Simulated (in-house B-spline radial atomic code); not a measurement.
**Ionising Bk4+ with different functionals**

Computed with an all-electron radial atomic-structure program (B-spline basis): scalar-relativistic (spin-free X2C) Hamiltonian, Fermi nucleus of rms radius 5.81532 fm, spin-polarised at highest spin, spherical fractional occupations for the functionals, the average over the highest-spin determinants for Hartree-Fock. The ionisation energy is the difference of two self-consistent energies, [Rn] 5f7 → [Rn] 5f6, without Breit or QED terms; ε is the level of the shell that loses the electron (its least bound occupied spin orbital). There is no spin-orbit coupling in this Hamiltonian.

Hybrids are left out here: with spherical fractional occupations of an open shell their exact exchange keeps a self-interaction that integer-occupation calculations don't have.

| method | rung | ΔSCF (eV) | -ε(5f) (eV) |
| --- | --- | --- | --- |
| Hartree-Fock | Hartree-Fock | 55.73 | 58.18 |
| LDA VWN5 | LDA | 57.64 | 49.26 |
| LDA PW92 | LDA | 57.63 | 49.25 |
| LDA exchange-only | LDA | 56.06 | 47.73 |
| PBE | GGA | 57.50 | 49.12 |
| PBEsol | GGA | 57.50 | 49.12 |
| BLYP | GGA | 57.17 | 48.79 |
| RPBE | GGA | 57.47 | 49.09 |
| PW91 | GGA | 57.56 | 49.18 |
| BP86 | GGA | 57.53 | 49.15 |
| AM05 | GGA | 57.50 | 49.12 |
| OLYP | GGA | 58.01 | 49.58 |
| TPSS | meta-GGA | 57.48 | 49.10 |
| SCAN | meta-GGA | 57.56 | 49.19 |
| r2SCAN | meta-GGA | 57.95 | 49.58 |
| M06-L | meta-GGA | 57.88 | 49.48 |
| revTPSS | meta-GGA | 57.48 | 49.10 |

(1) How do they compare with the NIST value?

Answers

(1) NIST lists 56 eV ± 1.9 (tabulated theory, ground level to ground level). Errors run from -0.27 to +2.01 eV; all lie within about twice that uncertainty, so the table can't rank the methods. Hartree-Fock also lacks correlation.

Cost: 17 timed runs behind this took 0.33 to 3.2 s of wall time each (median 0.39 s), on one thread (processor not recorded).
